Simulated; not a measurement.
Input:

Input:
```yaml
crystal:
  periodic: [false, false, false]
  atoms:
    - {symbol: In, position_ang: [-0.00318791, 0.00390465, -0.01555824]}
    - {symbol: F, position_ang: [-2.00948446, -1.17737366, 0.07407354]}
    - {symbol: F, position_ang: [0.04295786, 2.15907827, -0.90161564]}
    - {symbol: F, position_ang: [1.95742494, -0.95603236, 0.80013514]}
basis:
  gaussian:
    orbitals: def2-TZVP
hamiltonian:
  xc: b3lyp
  dispersion: d3bj
magnetization: {spin_polarized: true, initial_magnetization: 2}
relax: {f_tol: 0.002, max_steps: 150}
```

### Question
What final total energy does it print?

### Answer
-489.81929 Eh (B3LYP-D3(BJ)/def2-TZVP). This is the energy of InF₃ relaxed in the triplet state that the input sets (unrestricted, ⟨S²⟩ = 2.008), not that of its closed-shell singlet ground state. The basis has 143 functions.
